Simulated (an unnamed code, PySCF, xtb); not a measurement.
Breaking the Al1–H2 bond in AlH2I (SMILES [AlH2][I]) (multiplicity 1 held, fragments rigid). Energies count from the point at 1.571 Å.
Geometry at that point (charge 0, multiplicity 1):
```csv
atom,x (Å),y (Å),z (Å)
Al,-1.0295,-1.5930,0.2675
H,-0.5193,-2.6238,1.3372
H,-2.3270,-1.7805,-0.5976
I,0.3062,0.4738,-0.0796
```

| level | energy at R = 5.026 Å (kcal/mol) | cost |
|---|---|---|
| GFN2-xTB | 110.58 | - |
| R-HF/3-21G | 162.92 | - |
| U-HF/LANL2DZ | 62.49 | - |
| R-HF/def2-TZVPP | 156.09 | - |
| U-HF/def2-TZVPP | 66.73 | - |
| R-PBE/def2-TZVPP | 105.34 | ×1 |
| U-PBE/def2-TZVPP | 79.73 | - |
| R-BP86/LANL2DZ | 106.49 | - |
| R-r2SCAN/def2-TZVPP | 114.55 | ×2 |
| U-r2SCAN/def2-TZVPP | 81.41 | - |
| R-B3LYP/LANL2DZ | 119.50 | - |
| U-B3LYP/LANL2DZ | 81.76 | - |
| R-B3LYP/def2-TZVPP | 116.70 | ×0.8 |
| U-B3LYP/def2-TZVPP | 84.23 | - |
| R-wB97X-V/def2-TZVPP | 144.98 | ×2 |
| U-wB97X-V/def2-TZVPP | 86.89 | - |
| R-MP2/def2-TZVPP | 116.56 | - |
| U-MP2/def2-TZVPP | 82.57 | - |
| R-SCS-MP2/def2-TZVPP | 110.12 | - |
| U-SCS-MP2/def2-TZVPP | 85.85 | - |
| R-CCSD/def2-TZVPP | 93.80 | - |
| U-CCSD/def2-TZVPP | 85.48 | - |
| R-CCSD(T)/def2-TZVPP | 76.01 | ×4 |
| U-CCSD(T)/def2-TZVPP | 85.40 | - |
| CASSCF(2,2)/def2-TZVPP | 76.15 | - |
| SC-NEVPT2 on CASSCF(2,2)/def2-TZVPP | 81.54 | - |
| FIC-NEVPT4(SD) on CASSCF(2,2)/def2-TZVPP | 84.95 | - |
| FIC-MRCISD on CASSCF(2,2)/def2-TZVPP | 84.62 | - |
| FIC-MRCISD+Q on CASSCF(2,2)/def2-TZVPP | 85.59 | - |

The rows run from 62.49 (U-HF/LANL2DZ) to 162.92 kcal/mol (R-HF/3-21G). In def2-TZVPP the value moves U-HF 66.73, U-MP2 82.57, U-CCSD 85.48, U-CCSD(T) 85.40, a shift of 18.67 from U-HF to U-CCSD(T). The 4 U-functionals in def2-TZVPP without D3 or D4 span 7.15, from U-PBE to U-wB97X-V. At this length restricted coupled cluster has broken down: R-CCSD (93.80) ends too high and R-CCSD(T) (76.01) too low beside U-CCSD(T) (85.40) and FIC-MRCISD+Q (85.59), which is a failure of the method on a closed-shell reference and not the bond's true energy.

Restricted levels (R-, RO-) in cc, def2 and unpolarised 6-31G sets keep to the state of the molecule at rest. U- levels take the lowest unrestricted solution at each point, which mixes spins at long bonds. Active spaces are followed from a long bond inwards. Levels need not reach the same state.

Correlated levels freeze the cores. Filled d and f shells under p-block atoms count as core. Rows in 3-21G, LANL2DZ carry no dispersion term and start afresh at each structure; the Pople sets are all-electron and without relativity. LANL2DZ brings its own core potentials from Na on.

Doubts at one or more of the structures used: a restricted determinant that unrestricted orbitals would lower (R-HF/3-21G, R-HF/def2-TZVPP, R-PBE/def2-TZVPP, R-r2SCAN/def2-TZVPP, R-B3LYP/def2-TZVPP, R-wB97X-V/def2-TZVPP, R-MP2/def2-TZVPP, R-SCS-MP2/def2-TZVPP, R-CCSD/def2-TZVPP, R-CCSD(T)/def2-TZVPP); a spin-contaminated determinant (U-HF/LANL2DZ, U-HF/def2-TZVPP, U-PBE/def2-TZVPP, U-r2SCAN/def2-TZVPP, U-B3LYP/LANL2DZ, U-B3LYP/def2-TZVPP, U-wB97X-V/def2-TZVPP, U-MP2/def2-TZVPP, U-SCS-MP2/def2-TZVPP, U-CCSD/def2-TZVPP, U-CCSD(T)/def2-TZVPP); other coupled-cluster roots lie near (R-CCSD/def2-TZVPP, R-CCSD(T)/def2-TZVPP); T1 above 0.05 (R-CCSD/def2-TZVPP, R-CCSD(T)/def2-TZVPP).

The values were computed with the unnamed code (Gaussian basis) for Hartree–Fock, density functionals and correlated methods; PySCF for 3-21G rows, LANL2DZ rows; xtb for the GFN methods.  In def2 rows elements past Kr take small-core potentials, without spin–orbit coupling. The GFN methods have no spin term and hold the electronic entropy of 300 K.

Costs are rough ratios of core time to R-PBE/def2-TZVPP (about 2.9 s over the structures, on one shared machine); a dash marks a level with no comparable run of its own.

The unnamed code is a quantum-chemistry and plane-wave program.
